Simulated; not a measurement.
An input meant for Ge₅H₁₂⁺, that is Ge(GeH3)4 with one electron fewer (charge 1, doublet; atoms displaced at random, 0.03 Å in each coordinate).

```yaml
crystal:
  periodic: [false, false, false]
  atoms:
    - {symbol: Ge, position_ang: [-0.007278, -0.007490, 0.067393]}
    - {symbol: Ge, position_ang: [-0.007482, -0.041370, 2.461177]}
    - {symbol: Ge, position_ang: [2.282067, -0.016150, -0.804729]}
    - {symbol: Ge, position_ang: [-1.174706, 1.994937, -0.815549]}
    - {symbol: Ge, position_ang: [-1.146488, -2.007992, -0.840132]}
    - {symbol: H, position_ang: [0.850780, -1.195288, 2.928138]}
    - {symbol: H, position_ang: [-1.433310, -0.203100, 2.983305]}
    - {symbol: H, position_ang: [0.570413, 1.304114, 2.969824]}
    - {symbol: H, position_ang: [2.995904, -1.250688, -0.354636]}
    - {symbol: h, position_ang: [3.041491, 1.229994, -0.271678]}
    - {symbol: H, position_ang: [2.336496, 0.064187, -2.319398]}
    - {symbol: H, position_ang: [-2.599993, 1.996581, -0.320283]}
    - {symbol: H, position_ang: [-1.123301, 2.020465, -2.303972]}
    - {symbol: H, position_ang: [-0.415539, 3.246637, -0.269088]}
    - {symbol: H, position_ang: [-0.542195, -3.224217, -0.158170]}
    - {symbol: H, position_ang: [-1.006374, -2.090737, -2.406503]}
    - {symbol: H, position_ang: [-2.617198, -1.910350, -0.469541]}
basis:
  gaussian: {orbitals: 6-31G}
total_charge: 1
magnetization: {spin_polarized: true, initial_magnetization: 1}
hamiltonian: {xc: {name: B3LYP5}}
scf: {omitted_lower_state_checks: [starts]}
```

```sh
$ dft run in.yaml --threads 4 --pin off --events-out ev --progress --plain --max-ram 4787MiB
```

(1) Predict how the program answers.

Results:

(1) The program refused the input. An element symbol is wrong.
```
Error: YAML parse error: error: line 13 column 16: `h` is not an element symbol (H … Og, case-exact)
  --> <input>:13:16
   |
11 |     - {symbol: H, position_ang: [0.570413, 1.304114, 2.969824]}
12 |     - {symbol: H, position_ang: [2.995904, -1.250688, -0.354636]}
13 |     - {symbol: h, position_ang: [3.041491, 1.229994, -0.271678]}
   |                ^ `h` is not an element symbol (H … Og, case-exact)
14 |     - {symbol: H, position_ang: [2.336496, 0.064187, -2.319398]}
15 |     - {symbol: H, position_ang: [-2.599993, 1.996581, -0.320283]}
   |
```

The run behind this (17 atoms in its input) lasted 0.05 s of wall time on 4 threads of Arm Neoverse V2. The host was shared with other jobs. The program was a development build.
